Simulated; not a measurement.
Kinetic energies: the exact non-interacting value of the Kohn-Sham orbitals and orbital-free approximations, in hartree. Species: Si3+ [Ne] 3s1; Tc32+ [Ne] 3s1; Am+ [Rn] 5f7 7s1; Sb4+ [Kr] 4d10 5s1. Method: non-relativistic Kohn-Sham, LDA (Slater exchange, Perdew-Wang correlation), spin-polarised, spherical densities, point nucleus; computed with a radial shooting solver on a logarithmic mesh with Libxc functionals. Every spin shell is full or empty, so the densities are truly spherical. Functionals are evaluated on that one density, not self-consistently.

functional	Si3+	Tc32+	Am+	Sb4+
exact	285.451	3399.35	27682.3	6303.56
Thomas-Fermi	263.88	3183.0	26477	5971.7
TF + vW	445.75	5065.8	35720	8573.8
TF + vW/9	284.09	3392.2	27504	6260.8
TF + vW/5	300.26	3559.6	28326	6492.1
LC94	285.95	3415.2	27693	6307.7
APBEK	286.31	3418.0	27698	6310.9
revAPBEK	287.43	3428.4	27733	6322.0
Perdew 92	284.13	3392.6	27506	6261.4
Thakkar	285.48	3403.3	27457	6266.9
Pearson	280.55	3363.3	27467	6245.7
LKT	378.53	4348.2	31811	7503.7
DePristo-Kress	285.72	3414.0	27629	6297.2
Ernzerhof	286.24	3415.2	27557	6278.3

Run times: 4 timed runs behind this needed 0.14 to 0.48 s of wall time each, on one thread (processor not recorded).
